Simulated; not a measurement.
Program: an electronic-structure code.

input.yaml

```yaml
crystal:
  lattice:
    - [7.67918, 0.0, 0.0]
    - [3.83959, 6.650365, 0.0]
    - [0.0, 0.0, 20.128765]
  atoms:
    - { symbol: H, position: [0.1666667, 0.1666667, 0.0496801] }
    - { symbol: H, position: [0.6666667, 0.1666667, 0.0496801] }
    - { symbol: H, position: [0.1666667, 0.6666667, 0.0496801] }
    - { symbol: H, position: [0.6666667, 0.6666667, 0.0496801] }
    - { symbol: Si, position: [0.1666667, 0.1666667, 0.1242004] }
    - { symbol: Si, position: [0.6666667, 0.1666667, 0.1242004] }
    - { symbol: Si, position: [0.1666667, 0.6666667, 0.1242004] }
    - { symbol: Si, position: [0.6666667, 0.6666667, 0.1242004] }
    - { symbol: Si, position: [-0.16703442, 0.33401703, 0.16146566] }
    - { symbol: Si, position: [0.33332845, 0.3333377, 0.16140784] }
    - { symbol: Si, position: [-0.16694012, 0.83300938, 0.16157325] }
    - { symbol: Si, position: [0.33396479, 0.83303293, 0.16153284] }
    - { symbol: Si, position: [-0.16710508, 0.33369363, 0.2781787] }
    - { symbol: Si, position: [0.3332388, 0.33338835, 0.27807777] }
    - { symbol: Si, position: [-0.16624121, 0.83364788, 0.27835224] }
    - { symbol: Si, position: [0.33296804, 0.83389054, 0.27829678] }
    - { symbol: Si, position: [-0.00014401, 0.00077015, 0.3123224], spin: 0.23 }
    - { symbol: Si, position: [0.50018048, 0.00028172, 0.3155061] }
    - { symbol: Si, position: [9.732e-05, 0.49991809, 0.31542107] }
    - { symbol: Si, position: [0.49936313, 0.5003359, 0.3154656] }
    - { symbol: F, position: [0.50025449, 0.0004208, 0.39598244] }
    - { symbol: F, position: [0.00038574, 0.49883741, 0.39588581] }
    - { symbol: F, position: [0.49879104, 0.49995997, 0.3959417] }
    - { symbol: W, position: [0.00101736, 0.82026323, 0.56578234] }
    - { symbol: F, position: [0.00212658, 0.84444512, 0.47464947] }
    - { symbol: F, position: [0.27787996, 0.68084364, 0.56627242] }
    - { symbol: F, position: [0.00287105, 1.0579333, 0.57557021] }
    - { symbol: F, position: [-0.27583484, 0.96141926, 0.56584189] }
    - { symbol: F, position: [-0.00129282, 0.58300188, 0.55695208] }
    - { symbol: F, position: [0.00037932, 0.79581995, 0.65700022] }
magnetization:
  spin_polarized: true
basis:
  ecutwfc: 420.0
kpoints:
  mp_grid: { grid: [2, 2, 1] }
hamiltonian:
  xc: pbesol
  pseudopotentials: { kind: paw, paw: { folder: soft_1 } }
scf:
  occupations: { method: fermi_dirac, width: 0.02 }
  lower_state_search: "off"
neb:
  images: 5
  f_tol: 0.05
  initial_path: idpp
  max_iterations: 20
  constraints: [{ sites: [0, 1, 2, 3, 4, 5, 6, 7] }]
  final_atoms:
    - { symbol: H, position: [0.16666666, 0.16666666, 0.04968015] }
    - { symbol: H, position: [0.66666664, 0.16666666, 0.04968015] }
    - { symbol: H, position: [0.16666666, 0.66666663, 0.04968015] }
    - { symbol: H, position: [0.66666664, 0.66666663, 0.04968015] }
    - { symbol: Si, position: [0.16666666, 0.16666666, 0.12420037] }
    - { symbol: Si, position: [0.66666664, 0.16666666, 0.12420037] }
    - { symbol: Si, position: [0.16666666, 0.66666663, 0.12420037] }
    - { symbol: Si, position: [0.66666664, 0.66666663, 0.12420037] }
    - { symbol: Si, position: [-0.16623335, 0.3337723, 0.16089987] }
    - { symbol: Si, position: [0.3323921, 0.33371259, 0.16080345] }
    - { symbol: Si, position: [-0.16630183, 0.83251421, 0.16120193] }
    - { symbol: Si, position: [0.33328124, 0.83344993, 0.16098639] }
    - { symbol: Si, position: [-0.16850746, 0.33146762, 0.27728306] }
    - { symbol: Si, position: [0.33594096, 0.33134808, 0.27714071] }
    - { symbol: Si, position: [-0.16879199, 0.83671423, 0.27782981] }
    - { symbol: Si, position: [0.33263882, 0.83374375, 0.27748212] }
    - { symbol: Si, position: [0.00025713, -9.803e-05, 0.31528146] }
    - { symbol: Si, position: [0.49886749, -0.0001046, 0.3152475] }
    - { symbol: Si, position: [-0.00039265, 0.49975275, 0.30984434] }
    - { symbol: Si, position: [0.49894775, 0.50055542, 0.3141862] }
    - { symbol: F, position: [0.49731242, 0.0014743, 0.39544029] }
    - { symbol: F, position: [0.00154815, 0.49740051, 0.39474223] }
    - { symbol: F, position: [0.49917488, 0.49935609, 0.3942669] }
    - { symbol: W, position: [-0.00489557, 0.50674463, 0.5059175] }
    - { symbol: F, position: [-9.691e-05, 1.0010913, 0.39546024] }
    - { symbol: F, position: [0.23225301, 0.49749859, 0.48716298] }
    - { symbol: F, position: [-0.13926603, 0.7885894, 0.50188613] }
    - { symbol: F, position: [-0.2396108, 0.51235472, 0.48590315] }
    - { symbol: F, position: [0.12934214, 0.22469423, 0.50743506] }
    - { symbol: F, position: [-0.01031913, 0.51461742, 0.59690433] }
  order_check: false
```

Command:

```bash
$ dft run input.yaml --threads 4 --pin off --max-ram 10240MiB --backend cpu --events-out ev --progress --plain --runs-dir out
```

What happens?

The program refused the input.

```
Error: 4 input errors — fix all and re-run
  1. invalid value for `neb.final_atoms`: atom 0 component z is constrained but differs between the endpoints (Δ = 1.006e-6 Å) — what is held must be identical in both
  2. invalid value for `neb.final_atoms`: atom 1 component z is constrained but differs between the endpoints (Δ = 1.006e-6 Å) — what is held must be identical in both
  3. invalid value for `neb.final_atoms`: atom 2 component z is constrained but differs between the endpoints (Δ = 1.006e-6 Å) — what is held must be identical in both
  4. invalid value for `neb.final_atoms`: atom 3 component z is constrained but differs between the endpoints (Δ = 1.006e-6 Å) — what is held must be identical in both
```
